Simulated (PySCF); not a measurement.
## Molecular orbitals of HAt

PBE at R = 1.708 Å; H def2-SVP, At def2-SVP with ECP60; scalar-relativistic core potentials (PySCF 2.14). State: ¹Σ⁺ (singlet), closed shell. Only the outer orbitals are listed, counted within each symmetry, core potentials removing the inner ones.

```
orbital  occ.  ε (eV)  on H (%)           main shells (%)
     4σ     2  -19.34         4                   95 At s
     5σ     2   -9.90        42           54 At p, 42 H s
     3π     2   -6.27         0                  100 At p
     3π     2   -6.27         0                  100 At p
     6σ     0   -1.83        54           53 H s, 43 At p
     7σ     0    5.74        18  57 At s, 23 At d, 18 H s
     8σ     0    7.40        22  47 At p, 25 At s, 21 H s
```

Q: Which are the highest filled and the lowest empty level, where do they sit, and how wide is the gap?

A: Highest filled 3π at -6.27 eV (in %: 100 At p); lowest empty 6σ at -1.83 eV (in %: 53 H s, 43 At p); the gap at PBE is 4.44 eV.

```json
{
  "bond order (Mayer)": "1.00",
  "⟨S²⟩": "0.000",
  "charge on H (Mulliken, basis-dependent)": "0.06",
  "charge on H (Löwdin, basis-dependent)": "-0.01",
  "dipole moment (positive dipole means H(−)At(+))": "-0.16 D",
  "polarisability along the bond": "33.1 bohr³",
  "polarisability across the bond": "22.8 bohr³"
}
```

Spin–orbit coupling is left out, which matters for elements this heavy, above all for dissociation energies.
